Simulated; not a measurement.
All-electron atom: Fr10+ in [Xe] 4f14 5d9.

Calculated with a radial shooting solver on a logarithmic mesh with Libxc functionals: scalar-relativistic Kohn-Sham, PBE, spin-polarised, spherical densities, finite nucleus; open shells are filled with parallel spins first (spin-orbit coupling, left out, can overturn this in heavy ions); Fermi nuclear charge, rms radius 5.6951 fm.

Energy parts (eV):
total: -659125.82
kinetic: 758255.12
electron-nucleus: -1643987.20
Hartree: 238113.91
exchange-correlation: -11507.65

Orbitals (lengths in bohr, moments of r in powers of bohr):
orbital	occ.	eigenvalue (eV)	<r^2>
1s up	1	-101455.7	0.0003057
1s down	1	-101455.7	0.0003057
2s up	1	-18681.23	0.004600
2s down	1	-18681.06	0.004600
2p up	3	-15821.92	0.004005
2p down	3	-15821.77	0.004005
3s up	1	-4717.091	0.02948
3s down	1	-4717.019	0.02948
3p up	3	-3910.741	0.03102
3p down	3	-3910.662	0.03102
3d up	5	-3148.704	0.02574
3d down	5	-3148.576	0.02574
4s up	1	-1249.863	0.1382
4s down	1	-1249.705	0.1382
4p up	3	-985.6507	0.1595
4p down	3	-985.5045	0.1595
4d up	5	-698.8317	0.1760
4d down	5	-698.6603	0.1759
4f up	7	-387.5136	0.1851
4f down	7	-387.3153	0.1849
5s up	1	-361.9477	0.6188
5s down	1	-361.1197	0.6180
5p up	3	-282.6913	0.7792
5p down	3	-281.7371	0.7786
5d up	5	-193.6279	1.084
5d down	4	-192.6293	1.086

The highest occupied level is 5d down at -192.63 eV. Spin moment in Bohr magnetons: 1. The density falls to 0.001 e/bohr^3 at r = 2.31 bohr.

The run behind this took 0.28 s (wall time) on one thread (processor not recorded).
